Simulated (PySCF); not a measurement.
Shieldings and the share of exact exchange

Molecule: `C[Si@@H]1N[CH2][GeH2]1`, C2H9GeNSi.

Cartesian coordinates in Å; atom numbers follow the order of the lines, from 1:
```xyz
14

C     2.258    0.341   -0.162
Si    0.575    0.314    0.670
N    -0.331   -1.166    0.488
C    -1.631   -0.931   -0.131
Ge   -1.375    1.025   -0.486
H     2.948   -0.365    0.330
H     2.175    0.058   -1.222
H     2.707    1.345   -0.099
H     0.770    0.778    2.087
H    -0.131   -2.096    0.841
H    -2.488   -1.115    0.544
H    -1.794   -1.519   -1.053
H    -1.280    1.370   -1.985
H    -2.432    1.939    0.162
```

GIAO shieldings (ppm, equivalent atoms averaged) in PySCF on the PBE0-D3(BJ)/def2-SVP geometry, basis pcSseg-1, gas phase, non-relativistic:

```csv
functional,exact exchange (%),σ(C4),σ(Si2),σ(N3),σ(Ge5)
BLYP,0,129.1,308.8,210.0,1436.3
BP86,0,134.7,318.9,216.2,1458.7
PBE,0,135.3,320.5,216.2,1466.2
B3LYP,20,136.6,323.5,218.6,1481.9
PBE0,25,143.8,338.2,225.9,1520.7
mPW1PW91,25,142.7,336.5,225.0,1511.7
HF,100,160.0,384.7,243.1,1659.2
```

**Question.** Fit each shielding as a line in the percentage of exact exchange.

**Answer.** σ(C4) = 133.7 + 0.27 x (rms 2.6 ppm); σ(Si2) = 316.2 + 0.69 x (rms 4.7 ppm); σ(N3) = 215.1 + 0.29 x (rms 2.8 ppm); σ(Ge5) = 1454.8 + 2.06 x (rms 11.5 ppm). The functionals also differ in their semilocal parts, which the line can't hold; Hartree–Fock has no correlation at all.

**Question.** What does the line predict for BHandHLYP (50 %), and what does the run give?

**Answer.** σ(C4): 147.2 predicted, 146.0 computed; σ(Si2): 350.7 predicted, 345.1 computed; σ(N3): 229.6 predicted, 228.7 computed; σ(Ge5): 1557.8 predicted, 1548.8 computed ppm.

Run times: 8 timed runs behind this (inputs of 14 atoms) took 11 to 27 s of wall time each (median 18 s), on one thread of Arm Neoverse V1 or Arm Neoverse V2. Among them: HF/pcSseg-1 NMR shielding, 11 s; PBE0/pcSseg-1 NMR shielding, 15 s; mPW1PW91/pcSseg-1 NMR shielding, 15 s; B3LYP/pcSseg-1 NMR shielding, 21 s; PBE/pcSseg-1 NMR shielding, 26 s; BLYP/pcSseg-1 NMR shielding, 27 s. The times give a sense of scale, and aren't a controlled comparison. The hosts were shared with other jobs.
